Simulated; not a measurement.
The same path of C$_{4}$H$_{12}$AlF (18 atoms, charge 0, multiplicity 1) was run twice with different band settings. Lost on the way: Al1–C2, F17–H18. Made: C2–H18.

All numbers below come from an electronic-structure code, RHF/6-31G*.

Relaxed end points:

```xyz
18
Properties=species:S:1:pos:R:3
Al 0.011 -0.154 0.190
C 0.079 0.095 2.178
H -0.806 -0.342 2.649
H 0.934 -0.440 2.602
C 0.177 1.568 2.621
H 0.214 1.674 3.703
H 1.070 2.044 2.223
H -0.677 2.145 2.274
C 1.700 0.008 -0.839
H 1.676 -0.562 -1.767
H 1.890 1.044 -1.121
H 2.572 -0.325 -0.279
C -1.730 0.070 -0.733
H -2.573 -0.278 -0.138
H -1.923 1.120 -0.957
H -1.767 -0.458 -1.685
F -0.019 -2.304 0.475
H 0.016 -2.475 1.379
```

```xyz
18
Properties=species:S:1:pos:R:3
Al -0.040 -0.545 -0.762
C 0.184 -0.325 3.409
H -0.634 -0.427 4.115
H 1.113 -0.387 3.967
C 0.089 0.998 2.649
H 0.122 1.848 3.323
H 0.915 1.112 1.950
H -0.842 1.066 2.091
C 1.731 0.080 -1.336
H 2.144 -0.582 -2.096
H 1.708 1.081 -1.759
H 2.442 0.084 -0.512
C -1.773 0.266 -1.206
H -2.513 0.098 -0.428
H -1.700 1.339 -1.372
H -2.176 -0.168 -2.121
F -0.075 -1.936 0.131
H 0.145 -1.170 2.730
```

Common settings: movable images 5; climbing image yes; spring 5.0 eV/Å²; optimiser quadratic models (default); force threshold 0.03 eV/Å; iteration limit 60; end points relaxed.

| run | start path |
| --- | --- |
| 1 | through a guess of the saddle point |
| 2 | straight line |

Task: What does each run give, and how far can it be trusted?

Result: Run 1: converged after 43 iterations, highest image 0.015 eV above the first end. Neighbouring images differ by up to 2.3 eV, so the band resolves the path poorly. A vibrational analysis at the climbing image gives one clearly imaginary mode, 88i cm⁻¹: a first-order saddle point.
Run 2: converged after 10 iterations, highest image 0.538 eV above the first end. Neighbouring images differ by up to 2.5 eV, so the band resolves the path poorly. The order of the stationary point at the top wasn't checked. Another band between the same ends, with other settings, climbed to 0.02 eV only, so this may not be the lowest route.
The orbitals stay closed-shell, which can raise the energy where a bond breaks towards radicals; this wasn't checked here.

Run times: 5 timed runs behind this needed 61 s to 7.7 min of wall time each (median 3.9 min), on 2 threads of AMD EPYC 7R43 (Zen 3). Launch command: `dft run input.yaml --threads 2 --pin off --max-ram 3072MiB --backend cpu --events-out ev --progress --plain --runs-dir out`. The hosts were shared, and the program was a development build.
